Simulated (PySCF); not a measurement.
H$_{3}$BeN, singlet, at a GFN2-xTB geometry (such geometries of metal compounds can be far from the true shape); M062X/6-31+G*, IEF-PCM(chloroform) (PySCF).

Here is a job for PySCF.
```python
from pyscf import gto, scf, dft, solvent

mol = gto.M(
    atom='''
Be   -0.561192   -0.099375   -0.782642
H    -1.305768   -0.213691   -1.804344
N     0.316299    0.053418    0.438647
H     1.049440   -0.563343    0.750398
H     0.286999    0.800603    1.113987
''',
    basis='6-31+g*',
    charge=0,
    spin=0,
    verbose=4,
)

mf = dft.RKS(mol)
mf.xc = 'm062x'
mf = mf.PCM()
mf.with_solvent.method = 'IEF-PCM'
mf.with_solvent.eps = 4.7113
mf.with_solvent.vdw_scale = 1.0
mf.kernel()
```

Predict the main parts of the log of this PySCF run.


```
PySCF version 2.14.0

[INPUT] verbose = 4
[INPUT] num. atoms = 5
[INPUT] num. electrons = 14
[INPUT] charge = 0
[INPUT] spin (= nelec alpha-beta = 2S) = 0
[INPUT] symmetry False subgroup None
[INPUT] Mole.unit = angstrom
[INPUT] Symbol           X                Y                Z      unit          X                Y                Z       unit  Magmom
[INPUT]  1 Be    -0.561192000000  -0.099375000000  -0.782642000000 AA   -1.060499183297  -0.187791533629  -1.478979033582 Bohr   0.0
[INPUT]  2 H     -1.305768000000  -0.213691000000  -1.804344000000 AA   -2.467543902221  -0.403817465284  -3.409715994502 Bohr   0.0
[INPUT]  3 N      0.316299000000   0.053418000000   0.438647000000 AA    0.597718483474   0.100945390122   0.828922695362 Bohr   0.0
[INPUT]  4 H      1.049440000000  -0.563343000000   0.750398000000 AA    1.983154184164  -1.064563984191   1.418046704421 Bohr   0.0
[INPUT]  5 H      0.286999000000   0.800603000000   1.113987000000 AA    0.542349508024   1.512920404505   2.105130336326 Bohr   0.0

nuclear repulsion = 22.6551297943239
number of shells = 22
number of NR pGTOs = 74
number of NR cGTOs = 42
basis = 6-31+g*
ecp = {}

******** <class 'pyscf.solvent._attach_solvent.PCMRKS'> ********
method = PCMRKS
initial guess = minao
damping factor = 0
level_shift factor = 0
DIIS = <class 'pyscf.scf.diis.CDIIS'>
diis_start_cycle = 1
diis_space = 8
diis_damp = 0
SCF conv_tol = 1e-09
SCF conv_tol_grad = None
SCF max_cycles = 50
direct_scf = True
direct_scf_tol = 1e-13
XC library pyscf.dft.libxc version 7.1.2
    S. Lehtola, C. Steigemann, M. J. T. Oliveira, and M. A. L. Marques,  SoftwareX 7, 1–5 (2018)
XC functionals = m062x
    Y. Zhao and D. G. Truhlar,  Theor. Chem. Acc. 120, 215 (2008)
    Y. Zhao and D. G. Truhlar,  Theor. Chem. Acc. 120, 215 (2008)
radial grids:
    Treutler-Ahlrichs [JCP 102, 346 (1995); DOI:10.1063/1.469408] (M4) radial grids

becke partition: Becke, JCP 88, 2547 (1988); DOI:10.1063/1.454033
pruning grids: <function nwchem_prune>
grids dens level: 3
symmetrized grids: False
atomic radii adjust function: <function treutler_atomic_radii_adjust>
small_rho_cutoff = 0
******** <class 'pyscf.solvent.pcm.PCM'> (In testing) ********

WARN: PCM is an experimental feature. It is still in testing.
Features and APIs may be changed in the future.

lebedev_order = 29 (302 grids per sphere)
eps = 4.7113
frozen = False
Set gradient conv threshold to 3.16228e-05
Initial guess from minao.
tot grids = 57048
PCM E_diel = -0.00324199692423389
Solvent Energy = -0.00324199692423389
init E= -71.2647002856904
  HOMO = -0.30534979877927  LUMO = -0.0081321620749093  gap/eV = 8.08770
PCM E_diel = -0.0119191633931677
Solvent Energy = -0.0119191633931677
cycle= 1 E= -71.2650111193219  delta_E= -0.000311  |g|= 0.36  |ddm|= 1.75
  HOMO = -0.240168659215096  LUMO = 0.00971875502834685  gap/eV = 6.79978
PCM E_diel = -0.0109389892293942
Solvent Energy = -0.0109389892293942
cycle= 2 E= -71.2659675208623  delta_E= -0.000956  |g|= 0.389  |ddm|= 0.508
  HOMO = -0.312670113868909  LUMO = 0.00826512998665274  gap/eV = 8.73309
PCM E_diel = -0.0122513633907871
Solvent Energy = -0.0122513633907871
cycle= 3 E= -71.2989162706982  delta_E= -0.0329  |g|= 0.0251  |ddm|= 0.232
  HOMO = -0.309797385153025  LUMO = 0.00823723545426036  gap/eV = 8.65416
PCM E_diel = -0.0123124633411276
Solvent Energy = -0.0123124633411276
cycle= 4 E= -71.2991583132429  delta_E= -0.000242  |g|= 0.00553  |ddm|= 0.0455
  HOMO = -0.309959235900502  LUMO = 0.00811028991005402  gap/eV = 8.65511
PCM E_diel = -0.0123990379241872
Solvent Energy = -0.0123990379241872
cycle= 5 E= -71.2991709432022  delta_E= -1.26e-05  |g|= 0.00104  |ddm|= 0.0109
  HOMO = -0.310037560408849  LUMO = 0.00808853933526388  gap/eV = 8.65665
PCM E_diel = -0.0124154468910467
Solvent Energy = -0.0124154468910467
cycle= 6 E= -71.2991715533128  delta_E= -6.1e-07  |g|= 0.000119  |ddm|= 0.00219
  HOMO = -0.310049564137651  LUMO = 0.00808960066388575  gap/eV = 8.65701
PCM E_diel = -0.0124162486775009
Solvent Energy = -0.0124162486775009
cycle= 7 E= -71.2991715653376  delta_E= -1.2e-08  |g|= 1.34e-05  |ddm|= 0.00028
  HOMO = -0.310048995178362  LUMO = 0.00809032963425649  gap/eV = 8.65701
PCM E_diel = -0.0124161353602131
Solvent Energy = -0.0124161353602131
cycle= 8 E= -71.2991715654825  delta_E= -1.45e-10  |g|= 1.3e-06  |ddm|= 5.14e-05
  HOMO = -0.310049090586944  LUMO = 0.00809037591596473  gap/eV = 8.65702
PCM E_diel = -0.0124161171916446
Solvent Energy = -0.0124161171916446
Extra cycle  E= -71.2991715654836  delta_E= -1.17e-12  |g|= 6.19e-07  |ddm|= 3.99e-06
converged SCF energy = -71.2991715654836
```
